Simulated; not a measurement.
All-electron atom: Cm4+ in [Rn] 5f6.

Method: Dirac Kohn-Sham, BLYP, spin-unpolarised, spherical densities, finite nucleus; open shells fill j = l - 1/2 first; Fermi nuclear charge, rms radius 5.8153 fm; computed with a radial shooting solver on a logarithmic mesh with Libxc functionals.

Energy parts (eV):
| part | energy |
|---|---|
| total | -852753.09 |
| kinetic | 1068355.56 |
| electron-nucleus | -2219105.40 |
| Hartree | 312097.90 |
| exchange-correlation | -14101.15 |

Orbitals (lengths in bohr, moments of r in powers of bohr):
[
 {"orbital": "1s1/2", "occ.": "2", "eigenvalue (eV)": "-128411.7", "<r>": "0.01281", "small-component weight": "1.41e-01"},
 {"orbital": "2s1/2", "occ.": "2", "eigenvalue (eV)": "-24414.75", "<r>": "0.05290", "small-component weight": "3.35e-02"},
 {"orbital": "2p1/2", "occ.": "2", "eigenvalue (eV)": "-23610.10", "<r>": "0.04254", "small-component weight": "3.37e-02"},
 {"orbital": "2p3/2", "occ.": "4", "eigenvalue (eV)": "-18870.01", "<r>": "0.05333", "small-component weight": "2.79e-02"},
 {"orbital": "3s1/2", "occ.": "2", "eigenvalue (eV)": "-6279.704", "<r>": "0.1380", "small-component weight": "1.16e-02"},
 {"orbital": "3p1/2", "occ.": "2", "eigenvalue (eV)": "-5905.758", "<r>": "0.1292", "small-component weight": "1.15e-02"},
 {"orbital": "3p3/2", "occ.": "4", "eigenvalue (eV)": "-4801.463", "<r>": "0.1486", "small-component weight": "9.85e-03"},
 {"orbital": "3d3/2", "occ.": "4", "eigenvalue (eV)": "-4206.241", "<r>": "0.1278", "small-component weight": "9.74e-03"},
 {"orbital": "3d5/2", "occ.": "6", "eigenvalue (eV)": "-3987.713", "<r>": "0.1334", "small-component weight": "9.33e-03"},
 {"orbital": "4s1/2", "occ.": "2", "eigenvalue (eV)": "-1671.498", "<r>": "0.2987", "small-component weight": "4.27e-03"},
 {"orbital": "4p1/2", "occ.": "2", "eigenvalue (eV)": "-1499.358", "<r>": "0.2961", "small-component weight": "4.17e-03"},
 {"orbital": "4p3/2", "occ.": "4", "eigenvalue (eV)": "-1205.235", "<r>": "0.3337", "small-component weight": "3.52e-03"},
 {"orbital": "4d3/2", "occ.": "4", "eigenvalue (eV)": "-930.7989", "<r>": "0.3287", "small-component weight": "3.30e-03"},
 {"orbital": "4d5/2", "occ.": "6", "eigenvalue (eV)": "-877.5013", "<r>": "0.3397", "small-component weight": "3.15e-03"},
 {"orbital": "4f5/2", "occ.": "6", "eigenvalue (eV)": "-516.1389", "<r>": "0.3250", "small-component weight": "2.81e-03"},
 {"orbital": "4f7/2", "occ.": "8", "eigenvalue (eV)": "-501.7477", "<r>": "0.3303", "small-component weight": "2.75e-03"},
 {"orbital": "5s1/2", "occ.": "2", "eigenvalue (eV)": "-411.6415", "<r>": "0.6138", "small-component weight": "1.43e-03"},
 {"orbital": "5p1/2", "occ.": "2", "eigenvalue (eV)": "-342.3157", "<r>": "0.6347", "small-component weight": "1.34e-03"},
 {"orbital": "5p3/2", "occ.": "4", "eigenvalue (eV)": "-268.8856", "<r>": "0.7141", "small-component weight": "1.10e-03"},
 {"orbital": "5d3/2", "occ.": "4", "eigenvalue (eV)": "-166.7693", "<r>": "0.7877", "small-component weight": "8.98e-04"},
 {"orbital": "5d5/2", "occ.": "6", "eigenvalue (eV)": "-155.7611", "<r>": "0.8150", "small-component weight": "8.46e-04"},
 {"orbital": "5f5/2", "occ.": "6", "eigenvalue (eV)": "-46.0584", "<r>": "1.142", "small-component weight": "4.51e-04"},
 {"orbital": "5f7/2", "occ.": "0", "eigenvalue (eV)": "-44.5404", "<r>": "1.169", "small-component weight": "4.33e-04"},
 {"orbital": "6s1/2", "occ.": "2", "eigenvalue (eV)": "-93.8097", "<r>": "1.327", "small-component weight": "3.65e-04"},
 {"orbital": "6p1/2", "occ.": "2", "eigenvalue (eV)": "-72.6301", "<r>": "1.459", "small-component weight": "3.01e-04"},
 {"orbital": "6p3/2", "occ.": "4", "eigenvalue (eV)": "-59.6248", "<r>": "1.670", "small-component weight": "2.31e-04"}
]

The highest occupied level is 5f5/2 at -46.058 eV. The density falls to 0.001 e/bohr^3 at r = 3.31 bohr. Summed over all electrons, <r^2> = 46.23 bohr^2, which gives a Langevin (diamagnetic) susceptibility term of -36.6 x 10^-6 cm^3/mol. The electron density at the nucleus is 8.674e+06 e/bohr^3.

The run behind this took 0.17 s of wall time on one thread of AMD EPYC 7R43. The host was shared with other jobs.
